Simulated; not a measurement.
Reactions of ClF₂GeH (`[F][GeH]([F])[Cl]`).

Computed with an electronic-structure code on PBE0-D4/def2-TZVP structures; ΔE is electronic, products minus reactants. CCSD(T)/CBS is the MP2 limit (def2-TZVPP, def2-QZVPP) plus CCSD(T) − MP2 in def2-TZVPP, frozen cores. This one scheme is used for every species, atoms too. No spin–orbit coupling; open shells (•) take unrestricted orbitals. For Br, Ge, Na, Se outer-core shells are correlated without core-valence functions, so the limit isn't a true one: a few kJ/mol of doubt a bond, and 10 to 20 or more in all where bonds break to atoms. Scalar relativity is left out up to krypton. Each species was taken in one conformer, which may not be the lowest.

```
                                                                                       reaction  CCSD(T)/CBS(def2) (kcal/mol)
                                       `[F][GeH]([F])[Cl]` + `CCO` → `CC[O][GeH]([F])[F]` + HCl                           6.0
                            `[F][GeH]([F])[Cl]` + `C[S][Na]` → `C[S][GeH]([F])[F]` + `[Na][Cl]`                         -20.4
                        `[F][GeH]([F])[Cl]` + `C=N[SiH2]F` → `C=[N][GeH]([F])[Cl]` + `F[SiH2]F`                         -13.2
                             `[F][GeH]([F])[Cl]` + `OB(O)Br` → `[F][Ge]([F])([Cl])[Br]` + `OBO`                           1.4
                                            `[F][GeH]([F])[Cl]` + H• → `[F][Ge]([F])[Cl]`• + H₂                         -17.8
                       `[F][GeH]([F])[Cl]` + `N=C1OC1N` → `[NH2][Ge]([F])([F])[Cl]` + `N=C1CO1`                         -11.2
                         `[F][GeH]([F])[Cl]` + `CNB(Cl)Cl` → `C[NH][GeH]([F])[F]` + `ClB(Cl)Cl`                             ?
`[F][GeH]([F])[Cl]` + `[F][Ge]([F])([F])[SeH]` → `[F][Ge]([F])([Cl])[SeH]` + `[F][GeH]([F])[F]`                             ?
    `[F][GeH]([F])[Cl]` + `C=[N][GeH]1[CH2][O]1` → `C=[N][GeH]([F])[Cl]` + `[F][GeH]1[CH2][O]1`                           1.0
          `[F][GeH]([F])[Cl]` + `P[SiH2][AlH][Cl]` → `[F][Ge]([F])([Cl])[Cl]` + `[AlH2][SiH2]P`                             ?
```

Problem. Fill in the missing values. (Estimate.)

Solution. Computed: `[F][GeH]([F])[Cl]` + `CNB(Cl)Cl` → `C[NH][GeH]([F])[F]` + `ClB(Cl)Cl`: +24.8 kcal/mol; `[F][GeH]([F])[Cl]` + `[F][Ge]([F])([F])[SeH]` → `[F][Ge]([F])([Cl])[SeH]` + `[F][GeH]([F])[F]`: -0.6 kcal/mol; `[F][GeH]([F])[Cl]` + `P[SiH2][AlH][Cl]` → `[F][Ge]([F])([Cl])[Cl]` + `[AlH2][SiH2]P`: +28.2 kcal/mol.

Largest T1 diagnostic: 0.016, for `N=C1OC1N`.

Wall-clock times of runs on species here (2 to 12 atoms): PBE0-D4/def2-TZVPP single point (29 runs), 0.05 to 17 s each on 2 to 4 threads, plus one NVIDIA H100 GPU for one of the runs; MP2/def2-QZVPP single point (22 runs), 6 to 24 s each on 2 to 4 threads, plus one NVIDIA H100 GPU for one of the runs; PBE0-D4/def2-TZVP relaxation (29 runs), 0.15 to 55 s each on 2 to 4 threads, plus one NVIDIA H100 GPU for one of the runs; PBE0-D4/def2-TZVP vibrational analysis (27 runs), 0.15 s to 2.6 min each on 2 to 4 threads, plus one NVIDIA H100 GPU for one of the runs. They ran on various AMD EPYC, Arm Neoverse and Intel Xeon processors (where recorded). Some hosts and some GPUs were shared, so the times are rough. The program was a development build.
